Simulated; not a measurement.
Species: Hs3+. Configuration: [Rn] 5f14 6d4 7s1. Calculated with a radial shooting solver on a logarithmic mesh with Libxc functionals: non-relativistic Kohn-Sham, MS2 meta-GGA, spin-unpolarised, spherical densities, point nucleus; meta-GGA in the generalised Kohn-Sham scheme; relativity is left out, which matters for an element this heavy.

Radial electron density D(r) = 4 pi r^2 rho(r):

```
   r/bohr * D(r) (the largest magnitude, 209, reaches the edge; | marks zero)
0.0007442 |*
 0.001017 |  *
 0.001389 |   *
 0.001898 |      *
 0.002592 |           *
 0.003542 |                 *
 0.004838 |                        *
  0.00661 |                               *
 0.009103 |                                    *
  0.01244 |                                    *
  0.01699 |                                  *
  0.02321 |                                     *
  0.03171 |                                               *
  0.04332 |                                                      *
  0.05918 |                                                 *
  0.08085 |                                                 *
   0.1104 |                                                      *
   0.1521 |                                          *
   0.2078 |                                         *
   0.2839 |                                     *
   0.3878 |                 *
   0.5298 |                 *
   0.7238 |             *
   0.9889 |     *
    1.351 |   *
    1.846 | *
    2.542 *
    3.472 *
    4.744 *
     6.48 *
```

D(r) has 5 maxima, at r = 0.0106, 0.0433, 0.107, 0.236, 0.560 bohr, and minima at 0.0175, 0.0694, 0.180, 0.437 bohr, inside which lie 1.89, 11.41, 31.71, 61.96 electrons.

Timing: the calculation behind this took 0.16 s (wall time) on one thread (processor not recorded).
